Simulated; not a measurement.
Species: C5H11O, charge 0, multiplicity 2. It need not be the lowest isomer of its formula. 
Geometry from a B3LYP-D3(BJ)/def2-TZVP optimisation:
SMILES: C[C](C)CCO
```xyz
17

C     -1.6276     0.7875     1.1536
C     -1.1009     0.0285    -0.0156
C     -1.6617    -1.3235    -0.2949
C      0.2006     0.4286    -0.6293
C      1.4139    -0.1123     0.1304
O      2.5896     0.3308    -0.5431
H     -2.7202     0.7498     1.1976
H     -1.3216     1.8355     1.1274
H     -1.2706     0.3749     2.1115
H     -2.7538    -1.3271    -0.2275
H     -1.3784    -1.6827    -1.2866
H     -1.3102    -2.0766     0.4293
H      0.2689     0.0652    -1.6591
H      0.2923     1.5183    -0.6620
H      1.3966     0.2549     1.1638
H      1.3729    -1.2080     0.1600
H      3.3614    -0.0029    -0.0749
```
Charge 0, spin multiplicity 2.

Computed values are from the program. Valence correlation only, unless marked. Open shells are spin-unrestricted. Spin-orbit coupling is left out. No relativistic terms. CBS marks a two-point X^-3 extrapolation of the correlation energy; Hartree-Fock from the larger set. The bracket is a focal-point correction in the basis named.

Q: What is the T1 diagnostic at CCSD/cc-pVTZ?

A: 0.011.

Q: What is the atomisation energy De at RI-MP2/CBS(cc-pVTZ,cc-pVQZ)+[CCSD(T)-MP2]/cc-pVTZ?

A: 6652.0 kJ/mol.

Q: What is the dipole moment at CCSD(T)/aug-cc-pVDZ?

A: 1.70 D.

Q: What is the total energy at RI-MP2/CBS(cc-pVTZ,cc-pVQZ)+[CCSD(T)-MP2]/cc-pVTZ?

A: -271.9942 Eh.
